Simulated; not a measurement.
A set of 12 reactions (ligand exchange), with CCSD(T)/CBS values in kJ/mol:

| reaction | ΔE |
| --- | --- |
| `C[CH2][AlH][AlH][SiH3]` + `C=N` → `C=[N][AlH][CH2]C` + `[AlH2][SiH3]` | -69.7 |
| `C=N[SiH2][SbH2]` + H–F → `C=N[SiH2]F` + `[SbH3]` | -104.1 |
| `C[CH2][Al]([NH2])[NH2]` + NH₃ → `[NH2][Al]([NH2])[NH2]` + `CC` | -93.4 |
| `N[SiH](O)C=S` + HCl → `N[SiH](O)Cl` + `C=S` | -107.1 |
| `O[C](=S)[InH][F]` + H₂S → `[F][InH][SH]` + `OC=S` | -83.4 |
| `CBC(C)Cl` + `O[SiH2][SiH3]` → `CBO[SiH2][SiH3]` + `CCCl` | -131.8 |
| `FC[SiH2][SnH2][F]` + `O[SiH3]` → `FC[SiH2]O[SiH3]` + `[F][SnH3]` | -84.4 |
| `C[O][Bi]([Cl])[Cl]` + H–F → `C[O][Bi]([F])[Cl]` + HCl | 37.0 |
| `C[SiH2][SiH2]O` + `CO[SiH](O)O` → `CO[SiH](O)O[SiH2]O` + `C[SiH3]` | -145.8 |
| `[OH][GeH]([OH])[GeH3]` + CH₃OH → `C[O][GeH]([OH])[OH]` + GeH₄ | -28.6 |
| `O[SiH](O)N[SiH](O)Cl` + `O[SiH](O)F` → `O[SiH](O)O[SiH](O)F` + `N[SiH](O)Cl` | -52.7 |
| `FC([SiH3])B[SiH3]` + `CC[TeH]` → `CC[Te][SiH3]` + `BC(F)[SiH3]` | -73.7 |

Isolated molecules relaxed with PBE0-D4/def2-TZVP; ΔE leaves out vibrations. CBS: MP2 limit from def2 TZ/QZ plus the TZ coupled-cluster correction, frozen cores. This one scheme is used for every species. Functionals use def2-TZVPP. B3LYP here is the variant with VWN-RPA as its local correlation; programs differ in this. Elements past krypton have def2 core potentials. For Bi, Ge, In, Sb, Sn, Te outer-core shells are correlated without core-valence functions, which leaves a few kJ/mol of doubt a bond. Scalar relativity is left out up to krypton. Each species was taken in one conformer, which may not be the lowest. Close contacts that the SMILES don't draw, and that count in the energies: Cl···B 2.30 Å in `CBC(C)Cl`.

Question: Give the mean, mean absolute and largest difference (level minus CCSD(T)/CBS, kJ/mol) for: PBE0-D4, B3LYP-D4, ωB97X-V, B2PLYP, PBE, r2SCAN, PBE0, HF/def2-TZVPP, SCS-MP2/def2-TZVPP, CCSD/def2-TZVPP, CCSD(T)/def2-TZVPP, HF/def2-QZVPP, MP2/def2-QZVPP, MP2/CBS(def2). (An estimate is asked.)

Answer: the program gave:
```json
{"level": "PBE0-D4", "mean": "6.7", "mean absolute": "6.8", "largest": "18.4"}
{"level": "B3LYP-D4", "mean": "-1.8", "mean absolute": "3.7", "largest": "-10.2"}
{"level": "ωB97X-V", "mean": "-3.1", "mean absolute": "4.5", "largest": "-13.5"}
{"level": "B2PLYP", "mean": "-5.2", "mean absolute": "5.2", "largest": "-16.4"}
{"level": "PBE", "mean": "9.4", "mean absolute": "10.9", "largest": "31.1"}
{"level": "r2SCAN", "mean": "-0.8", "mean absolute": "4.3", "largest": "-9.6"}
{"level": "PBE0", "mean": "5.0", "mean absolute": "6.1", "largest": "21.0"}
{"level": "HF/def2-TZVPP", "mean": "-20.7", "mean absolute": "20.7", "largest": "-43.6"}
{"level": "SCS-MP2/def2-TZVPP", "mean": "-6.1", "mean absolute": "6.1", "largest": "-12.9"}
{"level": "CCSD/def2-TZVPP", "mean": "-3.5", "mean absolute": "4.2", "largest": "-13.8"}
{"level": "CCSD(T)/def2-TZVPP", "mean": "-0.6", "mean absolute": "3.0", "largest": "-7.7"}
{"level": "HF/def2-QZVPP", "mean": "-22.0", "mean absolute": "22.0", "largest": "-45.7"}
{"level": "MP2/def2-QZVPP", "mean": "-2.5", "mean absolute": "4.5", "largest": "-12.2"}
{"level": "MP2/CBS(def2)", "mean": "-1.8", "mean absolute": "4.8", "largest": "-12.6"}
```

The largest T1 diagnostic in the set is 0.019, for `O[C](=S)[InH][F]` (customary mark 0.02).

CCSD(T)/CBS is a level of theory with its own doubt, and the functionals carry their triple-zeta basis error, so these figures describe this set and don't rank the functionals.

Wall times of runs on species here (2 to 15 atoms): PBE0-D4/def2-TZVPP single point (45 runs), 0.15 to 14 s each on 2 to 4 threads, plus one NVIDIA H100 GPU for 3 of the runs; B3LYP-D4/def2-TZVPP single point (45 runs), 0.25 to 13 s each on 2 to 4 threads, plus one NVIDIA H100 GPU for 3 of the runs; CCSD(T)/def2-QZVPP single point (14 runs), 0.75 s to 4.8 min each on 2 threads, plus one NVIDIA H100 GPU for 3 of the runs; CCSD(T)/def2-TZVPP single point (45 runs), 0.25 s to 18 min each on 2 to 4 threads, plus one NVIDIA H100 GPU for 8 of the runs; PBE0-D4/def2-TZVP relaxation (45 runs), 0.6 s to 3.9 min each on 2 to 4 threads, plus one NVIDIA H100 GPU for 5 of the runs; PBE0-D4/def2-TZVP vibrational analysis (35 runs), 1.2 s to 5.2 min each on 2 to 4 threads. They ran on various AMD EPYC, Arm Neoverse and Intel Xeon processors (where recorded). Some hosts and some GPUs were shared, and the program was a development build.
